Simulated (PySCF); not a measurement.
Gas-phase reaction: CF₃Br + Br₂ + 2 Cl₂ → 3 BrF + CCl₄

Computed with PySCF (xtb for GFN2) and rigid-rotor harmonic-oscillator thermochemistry at 1 bar. † marks an energy on the PBE0/def2-TZVP geometry and frequencies; other levels use their own. CCSD(T) freezes the core. All species are closed-shell singlets. B3LYP is the form with VWN-RPA correlation. Br: all electrons, no relativistic terms. CCSD(T) isn't extrapolated to the basis-set limit.

```tsv
level	ΔH°(298 K), kJ
B3LYP/def2-TZVP†	?
CCSD(T)/def2-TZVPP†	360
GFN2-xTB	312
HF/def2-TZVP†	?
PBE/def2-SVP	?
PBE/def2-TZVP†	?
PBE0/def2-QZVP†	372
PBE0/def2-SVP†	409
r2SCAN/def2-TZVP†	373
ωB97X-V/def2-TZVP†	354
```

Q: Some entries are withheld; supply them.

A: 
- B3LYP/def2-TZVP†, ΔH°(298 K), kJ: 366
- HF/def2-TZVP†, ΔH°(298 K), kJ: 436
- PBE/def2-SVP, ΔH°(298 K), kJ: 383
- PBE/def2-TZVP†, ΔH°(298 K), kJ: 348
